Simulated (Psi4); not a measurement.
H6Al2O6, singlet, at a GFN2-xTB geometry (such geometries of metal compounds can be far from the true shape); HF/6-31G* (Psi4 1.11).

The Psi4 input:
```
memory 2 GB

molecule {
0 1
Al    1.35687364    0.10069769    0.03531370
Al   -1.35687364   -0.10069769   -0.03531370
O    -0.09048847    1.20743213    0.03386192
H    -0.16160947    2.15643458    0.06047628
O     2.01487826    0.10750758    1.55086135
H     2.79264014    0.15094617    2.08034506
O     2.30547994    0.20976127   -1.31868341
H     2.27973047    0.23429382   -2.26226327
O     0.09048847   -1.20743213   -0.03386192
H     0.16160947   -2.15643458   -0.06047628
O    -2.30547994   -0.20976127    1.31868341
H    -2.27973047   -0.23429382    2.26226327
O    -2.01487826   -0.10750758   -1.55086135
H    -2.79264014   -0.15094617   -2.08034506
}

set {
  basis 6-31g*
}

energy('scf')
print_variables()
```

### Question
What does Psi4 print? Leave out banner, timings and long lists.

### Answer

```
   => Loading Basis Set <=

    Name: 6-31G*
    Role: ORBITAL
    Keyword: BASIS

         ---------------------------------------------------------
                                   SCF
               by Justin Turney, Rob Parrish, Andy Simmonett
                          and Daniel G. A. Smith
                              RHF Reference
         ---------------------------------------------------------

  ==> Geometry <==

    Molecular point group: ci
    Full point group: Ci

    Geometry (in Angstrom), charge = 0, multiplicity = 1:

       Center              X                  Y                   Z               Mass
    ------------   -----------------  -----------------  -----------------  -----------------
         AL           1.356873640000     0.100697690000     0.035313700000    26.981538530000
         AL          -1.356873640000    -0.100697690000    -0.035313700000    26.981538530000
         O           -0.090488470000     1.207432130000     0.033861920000    15.994914619570
         H           -0.161609470000     2.156434580000     0.060476280000     1.007825032230
         O            2.014878260000     0.107507580000     1.550861350000    15.994914619570
         H            2.792640140000     0.150946170000     2.080345060000     1.007825032230
         O            2.305479940000     0.209761270000    -1.318683410000    15.994914619570
         H            2.279730470000     0.234293820000    -2.262263270000     1.007825032230
         O            0.090488470000    -1.207432130000    -0.033861920000    15.994914619570
         H            0.161609470000    -2.156434580000    -0.060476280000     1.007825032230
         O           -2.305479940000    -0.209761270000     1.318683410000    15.994914619570
         H           -2.279730470000    -0.234293820000     2.262263270000     1.007825032230
         O           -2.014878260000    -0.107507580000    -1.550861350000    15.994914619570
         H           -2.792640140000    -0.150946170000    -2.080345060000     1.007825032230

  Running in ci symmetry.

  Rotational constants: A =      0.08104  B =      0.03481  C =      0.02908 [cm^-1]
  Rotational constants: A =   2429.47989  B =   1043.46639  C =    871.93338 [MHz]
  Nuclear repulsion =  594.681610456435465

  Charge       = 0
  Multiplicity = 1
  Electrons    = 80
  Nalpha       = 40
  Nbeta        = 40

  ==> Algorithm <==

  SCF Algorithm Type is DF.
  DIIS enabled.
  MOM disabled.
  Fractional occupation disabled.
  Guess Type is SAD.
  Energy threshold   = 1.00e-06
  Density threshold  = 1.00e-06
  Integral threshold = 1.00e-12

  ==> Primary Basis <==

  Basis Set: 6-31G*
    Blend: 6-31G*
    Number of shells: 64
    Number of basis functions: 140
    Number of Cartesian functions: 140
    Spherical Harmonics?: false
    Max angular momentum: 2

   => Loading Basis Set <=

    Name: (6-31G* AUX)
    Role: JKFIT
    Keyword: DF_BASIS_SCF

  ==> Integral Setup <==

  SCF_SUBTYPE=INCORE selected. In-core MEM_DF algorithm will be used.
  Using in-core AOs.

  ==> MemDFJK: Density-Fitted J/K Matrices <==

    J tasked:                   Yes
    K tasked:                   Yes
    wK tasked:                   No
    Algorithm:                 Core
    Schwarz Cutoff:           1E-12
    Mask sparsity (%):       5.7143
    Fitting Condition:        1E-10

   => Auxiliary Basis Set <=

  Basis Set: (6-31G* AUX)
    Blend: CC-PVDZ-JKFIT
    Number of shells: 270
    Number of basis functions: 896
    Number of Cartesian functions: 896
    Spherical Harmonics?: false
    Max angular momentum: 3

  Minimum eigenvalue in the overlap matrix is 6.3110609268E-03.
  Reciprocal condition number of the overlap matrix is 9.6447607932E-04.
    Using symmetric orthogonalization.

  ==> Pre-Iterations <==

  SCF Guess: Superposition of Atomic Densities via on-the-fly atomic UHF (no occupation information).

   -------------------------
    Irrep   Nso     Nmo
   -------------------------
     Ag        70      70
     Au        70      70
   -------------------------
    Total     140     140
   -------------------------

  ==> Iterations <==

                           Total Energy        Delta E     RMS |[F,P]|

   @DF-RHF iter SAD:  -934.58806795896362   -9.34588e+02   0.00000e+00
   @DF-RHF iter   1:  -936.41445933060834   -1.82639e+00   1.09330e-02 DIIS/ADIIS
   @DF-RHF iter   2:  -936.72552063242551   -3.11061e-01   6.64042e-03 DIIS/ADIIS
   @DF-RHF iter   3:  -936.87050770871701   -1.44987e-01   5.31225e-04 DIIS/ADIIS
   @DF-RHF iter   4:  -936.87209452976674   -1.58682e-03   1.35706e-04 DIIS/ADIIS
   @DF-RHF iter   5:  -936.87219380961847   -9.92799e-05   4.30677e-05 DIIS
   @DF-RHF iter   6:  -936.87220299118474   -9.18157e-06   1.19324e-05 DIIS
   @DF-RHF iter   7:  -936.87220414286594   -1.15168e-06   2.01993e-06 DIIS
   @DF-RHF iter   8:  -936.87220420623783   -6.33719e-08   5.72427e-07 DIIS
  Energy and wave function converged.

  ==> Post-Iterations <==

    Orbital Energies [Eh]
    ---------------------

    Doubly Occupied:

       1Au   -58.446713     1Ag   -58.446704     2Au   -20.588236
       2Ag   -20.588226     3Ag   -20.510146     3Au   -20.510146
       4Ag   -20.507395     4Au   -20.507394     5Ag    -4.868004
       5Au    -4.867954     6Ag    -3.185299     6Au    -3.184784
       7Ag    -3.183782     7Au    -3.183763     8Au    -3.183469
       8Ag    -3.183396     9Ag    -1.375967     9Au    -1.346299
      10Au    -1.280650    10Ag    -1.278712    11Au    -1.270630
      11Ag    -1.270358    12Ag    -0.799860    12Au    -0.709138
      13Au    -0.689770    13Ag    -0.684240    14Au    -0.665088
      14Ag    -0.659027    15Au    -0.604847    15Ag    -0.603006
      16Au    -0.563403    16Ag    -0.540602    17Ag    -0.488044
      17Au    -0.482051    18Au    -0.480567    18Ag    -0.469521
      19Ag    -0.467591    19Au    -0.463116    20Au    -0.462356
      20Ag    -0.454757

    Virtual:

      21Ag     0.133481    21Au     0.161299    22Au     0.170235
      23Au     0.197093    22Ag     0.202415    23Ag     0.219419
      24Ag     0.232883    25Ag     0.280132    24Au     0.300309
      25Au     0.308932    26Au     0.320374    26Ag     0.335592
      27Au     0.338690    27Ag     0.362294    28Au     0.432135
      28Ag     0.448471    29Ag     0.496006    29Au     0.497091
      30Au     0.523229    30Ag     0.535160    31Au     0.569012
      31Ag     0.585579    32Ag     0.690116    32Au     0.779650
      33Ag     0.841148    33Au     0.905365    34Au     1.002379
      34Ag     1.021780    35Ag     1.051812    35Au     1.067162
      36Au     1.080719    36Ag     1.105321    37Au     1.154414
      37Ag     1.202654    38Ag     1.232275    38Au     1.244185
      39Au     1.250990    39Ag     1.271532    40Ag     1.301554
      40Au     1.312111    41Ag     1.315757    42Ag     1.328875
      41Au     1.336128    42Au     1.361442    43Ag     1.369231
      43Au     1.391585    44Au     1.395096    44Ag     1.407616
      45Ag     1.442374    45Au     1.450430    46Ag     1.473191
      46Au     1.506491    47Ag     1.513346    47Au     1.541774
      48Ag     1.615284    48Au     1.616306    49Au     1.692267
      49Ag     1.715665    50Au     1.725421    50Ag     1.770637
      51Au     1.776055    51Ag     1.990676    52Ag     2.015666
      52Au     2.023519    53Ag     2.092317    53Au     2.094307
      54Ag     2.098601    54Au     2.100171    55Au     2.126931
      55Ag     2.159965    56Ag     2.204153    56Au     2.212184
      57Ag     2.274882    58Ag     2.281764    57Au     2.283749
      58Au     2.341626    59Au     2.363549    59Ag     2.383810
      60Ag     2.454806    60Au     2.543357    61Au     2.678328
      61Ag     2.678768    62Au     2.702425    62Ag     2.720235
      63Au     2.728456    63Ag     2.761851    64Au     2.793055
      65Au     2.818490    64Ag     2.851250    65Ag     2.942008
      66Au     3.045189    66Ag     3.053598    67Au     3.139731
      67Ag     3.229109    68Au     4.178253    69Au     4.182030
      70Au     4.221173    68Ag     4.223600    69Ag     4.283791
      70Ag     4.503339

    Final Occupation by Irrep:
             Ag    Au
    DOCC [    20,   20 ]
    NA   [    20,   20 ]
    NB   [    20,   20 ]

  @DF-RHF Final Energy:  -936.87220420623783

   => Energetics <=

    Nuclear Repulsion Energy =            594.6816104564354646
    One-Electron Energy =               -2488.9976164150020850
    Two-Electron Energy =                 957.4438017523287954
    Total Energy =                       -936.8722042062378250

Computation Completed

Properties will be evaluated at   0.000000,   0.000000,   0.000000 [a0]

Properties computed using the SCF density matrix

 Multipole Moments:

 ------------------------------------------------------------------------------------
     Multipole            Electronic (a.u.)      Nuclear  (a.u.)        Total (a.u.)
 ------------------------------------------------------------------------------------

 L = 1.  Multiply by 2.5417464519 to convert [e a0] to [Debye]
 Dipole X            :          0.0000000            0.0000000            0.0000000
 Dipole Y            :          0.0000000           -0.0000000           -0.0000000
 Dipole Z            :          0.0000000           -0.0000000           -0.0000000
 Magnitude           :                                                    0.0000000

 ------------------------------------------------------------------------------------

  Variable Map:
  ----------------------------------------------------------------------------
  "CURRENT ENERGY"           =>    -936.872204206238
  "CURRENT REFERENCE ENERGY" =>    -936.872204206238
  "DD SOLVATION ENERGY"      =>       0.000000000000
  "HF KINETIC ENERGY"        =>     935.604706964810
  "HF POTENTIAL ENERGY"      =>   -1872.476911171048
  "HF TOTAL ENERGY"          =>    -936.872204206238
  "HF VIRIAL RATIO"          =>       2.001354735854
  "NUCLEAR REPULSION ENERGY" =>     594.681610456435
  "ONE-ELECTRON ENERGY"      =>   -2488.997616415002
  "PCM POLARIZATION ENERGY"  =>       0.000000000000
  "PE ENERGY"                =>       0.000000000000
  "SCF ITERATION ENERGY"     =>    -936.872204206238
  "SCF ITERATIONS"           =>       8.000000000000
  "SCF TOTAL ENERGY"         =>    -936.872204206238
  "TWO-ELECTRON ENERGY"      =>     957.443801752329

  Array Variable Map:
  ----------------------------------------------------------------------------
  "CURRENT DIPOLE"           =>       0.000000000000 ... -0.000000000000 1 by 3
  "SCF DIPOLE"               =>       0.000000000000 ... -0.000000000000 1 by 3
  "SCF TOTAL ENERGIES"       =>    -934.588067958964 ... -936.872204206238 1 by 9
```
